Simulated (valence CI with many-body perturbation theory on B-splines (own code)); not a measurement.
## Ts102+: electric-dipole lines

Calculated by valence CI with perturbative core correlation (CI+MBPT): five valence electrons over a frozen Dirac-Fock core [Ne], radial functions for each j: 11 s, 11 p, 10 d, 8 f, 5 g, 2 h, with the one-electron correlation potential Σ1, the two-electron term Σ2, the three-electron term Σ3, Breit, model QED; selected CI, second order for the rest, scaled by the run's own slope (own B-spline code, finite nucleus).

No measured spectrum was set against this ion. As an estimate, large intervals hold to a few tenths of a per cent, small ones and those within an open d or f shell to about a per cent. Among the levels kept, up to 4300 cm⁻¹ of a level comes from second order outside the variational space, and about a tenth of that is noise between levels of different J, which matters for small intervals. The start configuration was taken from a lighter ion of the sequence.

Lines 101 to 150 of 531 in falling wavelength, among levels below 699.08 Ry, chosen from the strongest by gf and those to the six lowest levels. Wavelengths and rates use the calculated energies. Electric multipoles are in the length gauge with retardation, E1 and E2 with the static RPA response of the core. Weak lines are less certain than strong ones. Lines between different terms over intervals too small for the method are left out, as are lines whose strength nearly cancels. Where a level lies close to another of its J and parity, the split of strength between their lines is uncertain. The highest levels of a list are the least certain.

Levels are named by their leading jj configuration (3d3/2^4 stands for four electrons in 3d with j = 3/2), which in mixed levels can hold well under half, so a name can repeat and another be missing. Letters in brackets count levels of one name in rising energy.

```csv
λ vac (nm),Upper,Lower,A (s⁻¹),S (a.u.) with core polarisation,S without
1.106,(3s^2 3p1/2 3p3/2 3d5/2) J=7/2 [b],(3s^2 3p1/2 3p3/2^2) J=5/2,7.60e+12,4.05e-02,4.08e-02
1.104,(3s^2 3p3/2 3d3/2 3d5/2) J=5/2 [c],(3s^2 3p3/2^2 3d3/2) J=3/2 [a],5.59e+12,2.23e-02,2.25e-02
1.104,(3s 3p1/2^2 3d3/2 3d5/2) J=3/2 [a],(3s 3p1/2^2 3p3/2 3d3/2) J=1/2 [a],3.34e+12,8.87e-03,8.94e-03
1.103,(3s^2 3p1/2 3d3/2 3d5/2) J=1/2,(3s^2 3p1/2 3p3/2 3d3/2) J=1/2 [a],4.15e+12,5.50e-03,5.54e-03
1.102,(3s 3p1/2 3p3/2^2 3d5/2) J=5/2 [f],(3s 3p1/2 3p3/2^3) J=3/2 [b],7.71e+12,3.05e-02,3.08e-02
1.101,(3s^2 3p1/2 3d5/2^2) J=1/2,(3s^2 3p1/2 3p3/2 3d5/2) J=1/2,3.24e+12,4.28e-03,4.31e-03
1.101,(3s 3p1/2^2 3d5/2^2) J=1/2,(3s 3p1/2^2 3p3/2 3d5/2) J=3/2 [b],5.47e+12,7.20e-03,7.25e-03
1.100,(3s 3p1/2 3p3/2^2 3d5/2) J=7/2 [e],(3s 3p1/2 3p3/2^3) J=5/2,7.89e+12,4.15e-02,4.18e-02
1.100,(3s^2 3p3/2 3d3/2 3d5/2) J=7/2 [c],(3s^2 3p3/2^2 3d3/2) J=5/2,7.01e+12,3.68e-02,3.71e-02
1.099,(3s^2 3p1/2 3d5/2^2) J=1/2,(3s^2 3p1/2 3p3/2 3d5/2) J=3/2 [b],7.41e+12,9.71e-03,9.78e-03
1.099,(3s^2 3p1/2 3d3/2 3d5/2) J=7/2 [b],(3s^2 3p1/2 3p3/2 3d3/2) J=5/2 [b],4.63e+12,2.43e-02,2.44e-02
1.098,(3s 3p1/2 3p3/2^2 3d5/2) J=3/2 [e],(3s 3p1/2 3p3/2^3) J=1/2,6.51e+12,1.70e-02,1.71e-02
1.098,(3s^2 3p1/2 3d5/2^2) J=9/2,(3s^2 3p1/2 3p3/2 3d5/2) J=9/2,2.41e+12,1.58e-02,1.59e-02
1.098,(3s^2 3p1/2 3p3/2 3d5/2) J=5/2 [b],(3s^2 3p1/2 3p3/2^2) J=3/2,7.15e+12,2.80e-02,2.83e-02
1.098,(3s^2 3p3/2^2 3d5/2) J=5/2 [b],(3s^2 3p3/2^3) J=3/2,9.83e+12,3.85e-02,3.88e-02
1.098,(3s^2 3p3/2 3d3/2 3d5/2) J=3/2 [c],(3s^2 3p3/2^2 3d3/2) J=1/2,5.19e+12,1.36e-02,1.37e-02
1.098,(3s 3p1/2^2 3d5/2^2) J=1/2,(3s 3p1/2^2 3p3/2 3d5/2) J=1/2,3.02e+12,3.94e-03,3.97e-03
1.097,(3s 3p1/2 3p3/2^2 3d5/2) J=3/2 [b],(3s 3p1/2 3p3/2^3) J=3/2 [a],2.30e+12,5.99e-03,6.03e-03
1.094,(3s^2 3p1/2 3d5/2^2) J=5/2,(3s^2 3p1/2 3p3/2 3d5/2) J=5/2 [a],5.38e+12,2.08e-02,2.10e-02
1.094,(3s 3p1/2 3p3/2^2 3d5/2) J=5/2 [e],(3s 3p1/2 3p3/2^3) J=5/2,1.92e+12,7.44e-03,7.50e-03
1.092,(3s^2 3p1/2 3d5/2^2) J=3/2,(3s^2 3p1/2 3p3/2 3d5/2) J=3/2 [a],5.87e+12,1.51e-02,1.52e-02
1.092,(3s 3p1/2^2 3d5/2^2) J=5/2,(3s 3p1/2^2 3p3/2 3d5/2) J=5/2 [a],5.44e+12,2.10e-02,2.11e-02
1.092,(3s^2 3p3/2 3d3/2 3d5/2) J=3/2 [c],(3s^2 3p3/2^2 3d3/2) J=3/2 [a],2.52e+12,6.47e-03,6.51e-03
1.091,(3s^2 3p3/2 3d3/2 3d5/2) J=5/2 [c],(3s^2 3p3/2^2 3d3/2) J=5/2,2.14e+12,8.25e-03,8.31e-03
1.091,(3s 3p1/2^2 3d5/2^2) J=3/2,(3s 3p1/2^2 3p3/2 3d5/2) J=3/2 [a],3.61e+12,9.25e-03,9.32e-03
1.089,(3s 3p1/2^2 3d3/2^2) J=3/2,(3s^2 3p1/2 3p3/2^2) J=1/2,1.95e+09,4.98e-06,5.01e-06
1.089,(3s^2 3p1/2 3d5/2^2) J=7/2,(3s^2 3p1/2 3p3/2 3d5/2) J=7/2 [a],2.56e+12,1.31e-02,1.31e-02
1.089,(3s^2 3p1/2 3p3/2 3d5/2) J=3/2 [b],(3s^2 3p1/2 3p3/2^2) J=5/2,5.53e+11,1.41e-03,1.42e-03
1.088,(3s^2 3p3/2 3d3/2 3d5/2) J=9/2 [b],(3s^2 3p3/2^2 3d3/2) J=7/2,7.68e+12,4.88e-02,4.91e-02
1.087,(3s 3p1/2 3p3/2^2 3d5/2) J=5/2 [c],(3s 3p1/2 3p3/2^3) J=3/2 [a],3.41e+12,1.30e-02,1.30e-02
1.087,(3s 3p1/2^2 3p3/2 3d5/2) J=7/2 [b],(3s 3p1/2^2 3p3/2^2) J=5/2,2.03e+12,1.03e-02,1.04e-02
1.086,(3s 3p1/2^2 3d5/2^2) J=9/2,(3s 3p1/2^2 3p3/2 3d5/2) J=9/2,2.38e+12,1.50e-02,1.51e-02
1.077,(3s 3p1/2^2 3d3/2 3d5/2) J=5/2 [b],(3s 3p1/2^2 3p3/2 3d3/2) J=5/2 [a],1.05e+12,3.89e-03,3.91e-03
1.074,(3s^2 3p1/2 3p3/2 3d5/2) J=3/2 [b],(3s^2 3p1/2 3p3/2^2) J=3/2,6.29e+09,1.54e-05,1.55e-05
1.071,(3s^2 3p1/2 3p3/2 3d5/2) J=1/2,(3s^2 3p1/2 3p3/2^2) J=3/2,5.30e+11,6.44e-04,6.49e-04
1.029,(3s 3p1/2^2 3d3/2^2) J=5/2,(3s^2 3p1/2 3p3/2^2) J=3/2,1.36e+09,4.39e-06,4.42e-06
0.7345,(3s^2 3p1/2^2 4p3/2) J=3/2,(3s^2 3p1/2^2 4s) J=1/2,5.51e+13,4.31e-02,4.32e-02
0.7229,(3s^2 3p1/2^2 4d3/2) J=3/2,(3s^2 3p1/2^2 4p1/2) J=1/2,5.40e+13,4.03e-02,4.04e-02
0.3610,(3s^2 3p1/2 3p3/2^2) J=5/2,(3s^2 3p1/2^2 3d3/2) J=3/2,1.46e+11,2.04e-05,2.06e-05
0.3539,(3s 3p1/2^2 3p3/2 3d3/2) J=7/2,(3s^2 3p1/2^2 3d5/2) J=5/2,3.43e+11,5.99e-05,6.06e-05
0.3509,(3s 3p1/2^2 3p3/2 3d3/2) J=3/2 [b],(3s^2 3p1/2^2 3d5/2) J=5/2,4.11e+10,3.51e-06,3.54e-06
0.3501,(3s 3p1/2^2 3p3/2 3d3/2) J=5/2 [b],(3s^2 3p1/2^2 3d5/2) J=5/2,4.55e+10,5.78e-06,5.84e-06
0.3364,(3s^2 3p1/2 3d3/2^2) J=3/2,(3s^2 3p1/2^2 3d5/2) J=5/2,3.04e+10,2.28e-06,2.31e-06
0.3022,(3s 3p1/2 3p3/2^2 3d5/2) J=7/2 [a],(3s^2 3p1/2 3p3/2 3d5/2) J=5/2 [b],1.93e+13,2.10e-03,2.12e-03
0.3001,(3s 3p1/2 3p3/2^2 3d5/2) J=9/2 [b],(3s^2 3p1/2 3p3/2 3d5/2) J=7/2 [b],2.37e+13,3.16e-03,3.19e-03
0.2999,(3s 3p1/2 3p3/2^2 3d3/2) J=5/2 [b],(3s^2 3p1/2 3p3/2 3d3/2) J=3/2 [b],2.26e+13,1.81e-03,1.83e-03
0.2993,(3s 3p1/2 3p3/2 3d3/2 3d5/2) J=9/2,(3s 3p1/2^2 3p3/2 3d5/2) J=7/2 [b],1.34e+13,1.77e-03,1.79e-03
0.2992,(3s 3p1/2 3p3/2^3) J=3/2 [a],(3s^2 3p1/2 3p3/2^2) J=1/2,3.94e+12,2.08e-04,2.10e-04
0.2988,(3s 3p1/2 3p3/2^2 3d3/2) J=1/2 [a],(3s^2 3p1/2 3p3/2 3d3/2) J=1/2 [a],5.78e+13,1.52e-03,1.54e-03
0.2987,(3s 3p1/2 3p3/2^2 3d5/2) J=9/2 [a],(3s^2 3p1/2 3p3/2 3d5/2) J=7/2 [a],5.73e+13,7.54e-03,7.61e-03
```

Timing: the run behind this took 3.9 min (wall time) on one thread of Intel Xeon Platinum 8259CL (Skylake/Cascade Lake). The host was shared with other jobs, which can slow a run.
